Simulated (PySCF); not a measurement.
Atomic charges against the basis set

Compound: DMI[e], C₅H₁₀N₂O.
Cartesian coordinates in Å at the PBE0-D3(BJ)/def2-SVP level; atoms count from 1:
```
atom  x, y, z in Å
C1    -2.405   -0.574    0.325
N2    -1.102   -0.134   -0.071
C3    -0.826    1.227   -0.450
C4     0.688    1.197   -0.681
N5     1.098    0.087    0.139
C6     2.450   -0.377    0.190
C7     0.038   -0.761    0.391
O8     0.097   -1.850    0.919
H9    -3.102   -0.578   -0.528
H10   -2.835    0.062    1.121
H11   -2.307   -1.598    0.710
H12   -1.382    1.527   -1.352
H13   -1.096    1.933    0.362
H14    1.177    2.137   -0.380
H15    0.929    1.020   -1.749
H16    2.860   -0.578   -0.818
H17    3.105    0.356    0.689
H18    2.459   -1.313    0.765
```

PBE0 throughout (PySCF), one geometry, spherical d and f functions. Geometry: PBE0-D3(BJ)/def2-SVP, one conformer, isolated molecule. Atoms taken as equivalent share a column and are averaged.

Mulliken charges (e):

```tsv
basis	functions	C1/C6	N2/N5	C3/C4	C7	O8	H9 (×6)	H12/H13/H14/H15
STO-3G	50	-0.147	-0.251	-0.059	+0.292	-0.272	+0.093	+0.085
pcSseg-0	92	-0.365	-0.891	-0.168	+1.010	-0.566	+0.237	+0.246
6-31G	92	-0.314	-0.629	-0.132	+0.774	-0.469	+0.187	+0.181
6-31G*	132	-0.386	-0.486	-0.183	+0.769	-0.515	+0.190	+0.179
cc-pVDZ	162	+0.028	-0.359	+0.065	+0.369	-0.315	+0.051	+0.043
def2-SVP	162	+0.071	-0.452	+0.114	+0.353	-0.293	+0.051	+0.042
pcSseg-1	186	-0.062	-0.718	+0.023	+0.781	-0.470	+0.120	+0.121
aug-cc-pVDZ	274	+0.716	-0.374	+0.873	+0.653	-0.633	-0.171	-0.357
6-311+G(2d,p)	276	-0.381	-0.117	-0.275	+0.610	-0.569	+0.160	+0.136
def2-TZVP	308	-0.317	-0.087	-0.133	+0.239	-0.402	+0.137	+0.104
```

IAO charges (e):

| basis | functions | C1/C6 | N2/N5 | C3/C4 | C7 | O8 | H9 (×6) | H12/H13/H14/H15 |
| --- | --- | --- | --- | --- | --- | --- | --- | --- |
| STO-3G | 50 | -0.314 | -0.168 | -0.178 | +0.258 | -0.299 | +0.139 | +0.132 |
| pcSseg-0 | 92 | -0.315 | -0.209 | -0.166 | +0.434 | -0.503 | +0.149 | +0.138 |
| 6-31G | 92 | -0.336 | -0.198 | -0.171 | +0.429 | -0.510 | +0.155 | +0.140 |
| 6-31G* | 132 | -0.309 | -0.217 | -0.151 | +0.483 | -0.529 | +0.147 | +0.130 |
| cc-pVDZ | 162 | -0.308 | -0.213 | -0.150 | +0.477 | -0.524 | +0.145 | +0.129 |
| def2-SVP | 162 | -0.298 | -0.210 | -0.145 | +0.473 | -0.525 | +0.142 | +0.127 |
| pcSseg-1 | 186 | -0.306 | -0.218 | -0.149 | +0.482 | -0.537 | +0.147 | +0.130 |
| aug-cc-pVDZ | 274 | -0.319 | -0.216 | -0.154 | +0.487 | -0.545 | +0.151 | +0.133 |
| 6-311+G(2d,p) | 276 | -0.320 | -0.218 | -0.155 | +0.489 | -0.546 | +0.151 | +0.134 |
| def2-TZVP | 308 | -0.319 | -0.219 | -0.154 | +0.493 | -0.545 | +0.151 | +0.133 |

Hirshfeld charges (e):

| basis | functions | C1/C6 | N2/N5 | C3/C4 | C7 | O8 | H9 (×6) | H12/H13/H14/H15 |
| --- | --- | --- | --- | --- | --- | --- | --- | --- |
| STO-3G | 50 | +0.026 | -0.138 | +0.047 | +0.176 | -0.243 | +0.022 | +0.016 |
| pcSseg-0 | 92 | -0.057 | -0.057 | -0.011 | +0.182 | -0.305 | +0.039 | +0.035 |
| 6-31G | 92 | -0.049 | -0.076 | -0.007 | +0.180 | -0.318 | +0.042 | +0.038 |
| 6-31G* | 132 | -0.049 | -0.071 | -0.009 | +0.178 | -0.317 | +0.041 | +0.037 |
| cc-pVDZ | 162 | -0.061 | -0.056 | -0.017 | +0.179 | -0.302 | +0.041 | +0.037 |
| def2-SVP | 162 | -0.064 | -0.056 | -0.019 | +0.186 | -0.309 | +0.042 | +0.038 |
| pcSseg-1 | 186 | -0.064 | -0.069 | -0.019 | +0.189 | -0.311 | +0.044 | +0.041 |
| aug-cc-pVDZ | 274 | -0.069 | -0.078 | -0.026 | +0.185 | -0.305 | +0.047 | +0.046 |
| 6-311+G(2d,p) | 276 | -0.062 | -0.081 | -0.021 | +0.180 | -0.309 | +0.046 | +0.045 |
| def2-TZVP | 308 | -0.066 | -0.073 | -0.023 | +0.183 | -0.309 | +0.046 | +0.044 |

ESP-fitted charges (e):

```json
{"basis": "STO-3G", "functions": "50", "C1/C6": "-0.453", "N2/N5": "-0.061", "C3/C4": "-0.262", "C7": "+0.496", "O8": "-0.395", "H9 (×6)": "+0.150", "H12/H13/H14/H15": "+0.138"}
{"basis": "pcSseg-0", "functions": "92", "C1/C6": "-0.461", "N2/N5": "-0.227", "C3/C4": "-0.204", "C7": "+0.808", "O8": "-0.625", "H9 (×6)": "+0.173", "H12/H13/H14/H15": "+0.141"}
{"basis": "6-31G", "functions": "92", "C1/C6": "-0.340", "N2/N5": "-0.218", "C3/C4": "-0.192", "C7": "+0.729", "O8": "-0.603", "H9 (×6)": "+0.141", "H12/H13/H14/H15": "+0.132"}
{"basis": "6-31G*", "functions": "132", "C1/C6": "-0.396", "N2/N5": "-0.101", "C3/C4": "-0.196", "C7": "+0.548", "O8": "-0.524", "H9 (×6)": "+0.145", "H12/H13/H14/H15": "+0.122"}
{"basis": "cc-pVDZ", "functions": "162", "C1/C6": "-0.352", "N2/N5": "-0.087", "C3/C4": "-0.163", "C7": "+0.514", "O8": "-0.514", "H9 (×6)": "+0.130", "H12/H13/H14/H15": "+0.105"}
{"basis": "def2-SVP", "functions": "162", "C1/C6": "-0.340", "N2/N5": "-0.111", "C3/C4": "-0.163", "C7": "+0.562", "O8": "-0.540", "H9 (×6)": "+0.129", "H12/H13/H14/H15": "+0.108"}
{"basis": "pcSseg-1", "functions": "186", "C1/C6": "-0.345", "N2/N5": "-0.156", "C3/C4": "-0.163", "C7": "+0.622", "O8": "-0.570", "H9 (×6)": "+0.136", "H12/H13/H14/H15": "+0.115"}
{"basis": "aug-cc-pVDZ", "functions": "274", "C1/C6": "-0.441", "N2/N5": "-0.036", "C3/C4": "-0.225", "C7": "+0.537", "O8": "-0.560", "H9 (×6)": "+0.153", "H12/H13/H14/H15": "+0.127"}
{"basis": "6-311+G(2d,p)", "functions": "276", "C1/C6": "-0.464", "N2/N5": "-0.022", "C3/C4": "-0.235", "C7": "+0.512", "O8": "-0.553", "H9 (×6)": "+0.160", "H12/H13/H14/H15": "+0.131"}
{"basis": "def2-TZVP", "functions": "308", "C1/C6": "-0.453", "N2/N5": "-0.026", "C3/C4": "-0.217", "C7": "+0.517", "O8": "-0.551", "H9 (×6)": "+0.156", "H12/H13/H14/H15": "+0.123"}
```

Some averages cover members that differ in this geometry, most widely: H9 (×6), Mulliken in aug-cc-pVDZ -0.240 to -0.095; H9 (×6), Mulliken in def2-TZVP +0.111 to +0.172; H9 (×6), Mulliken in 6-31G +0.163 to +0.223; H9 (×6), Mulliken in 6-31G* +0.168 to +0.224 e.

Task: Which scheme is steadiest as the basis changes?

Result: Largest range over the bases for any column: Hirshfeld 0.10 e, IAO 0.25 e, ESP-fitted 0.31 e, Mulliken 1.15 e. Hirshfeld charges move least and Mulliken charges most, counted in e. Without the minimal STO-3G basis the ranges are Hirshfeld 0.02, IAO 0.06, ESP-fitted 0.30, Mulliken 1.15 e.

Task: How much do the charges still move between the two largest bases, 6-311+G(2d,p) and def2-TZVP?

Result: At most, over all atoms: Mulliken 0.371 e, IAO 0.004 e, Hirshfeld 0.008 e, ESP-fitted 0.019 e.

Task: What do the same runs give for the total energy, the frontier levels and the dipole moment?

Result: 
```json
{"basis": "STO-3G", "energy (Eh)": "-376.0586", "HOMO (eV)": "-3.69", "LUMO (eV)": "5.15", "μ (D)": "2.72"}
{"basis": "pcSseg-0", "energy (Eh)": "-379.9843", "HOMO (eV)": "-6.46", "LUMO (eV)": "1.74", "μ (D)": "4.06"}
{"basis": "6-31G", "energy (Eh)": "-380.7399", "HOMO (eV)": "-6.27", "LUMO (eV)": "1.86", "μ (D)": "4.02"}
{"basis": "6-31G*", "energy (Eh)": "-380.8608", "HOMO (eV)": "-6.29", "LUMO (eV)": "2.04", "μ (D)": "3.72"}
{"basis": "cc-pVDZ", "energy (Eh)": "-380.8900", "HOMO (eV)": "-6.31", "LUMO (eV)": "1.67", "μ (D)": "3.64"}
{"basis": "def2-SVP", "energy (Eh)": "-380.5947", "HOMO (eV)": "-6.42", "LUMO (eV)": "1.62", "μ (D)": "3.77"}
{"basis": "pcSseg-1", "energy (Eh)": "-380.8250", "HOMO (eV)": "-6.50", "LUMO (eV)": "1.22", "μ (D)": "3.97"}
{"basis": "aug-cc-pVDZ", "energy (Eh)": "-380.9145", "HOMO (eV)": "-6.50", "LUMO (eV)": "-0.21", "μ (D)": "3.94"}
{"basis": "6-311+G(2d,p)", "energy (Eh)": "-380.9749", "HOMO (eV)": "-6.52", "LUMO (eV)": "0.19", "μ (D)": "3.97"}
{"basis": "def2-TZVP", "energy (Eh)": "-381.0071", "HOMO (eV)": "-6.51", "LUMO (eV)": "0.97", "μ (D)": "3.89"}
```

The dipole is fixed by the density alone, so its range of 1.34 D shows that the density itself changes with the basis, not only its division among atoms.

Timing: 10 timed runs behind this (inputs of 18 atoms) needed 3.9 to 62 s of wall time each (median 22 s), on one thread (processor not recorded). Among them: PBE0/STO-3G NMR shielding, 3.9 s; PBE0/pcSseg-0 NMR shielding, 9.5 s; PBE0/def2-SVP NMR shielding, 21 s; PBE0/cc-pVDZ NMR shielding, 23 s; PBE0/6-311+G(2d,p) NMR shielding, 37 s; PBE0/def2-TZVP NMR shielding, 62 s. The times give a sense of scale, and aren't a controlled comparison.
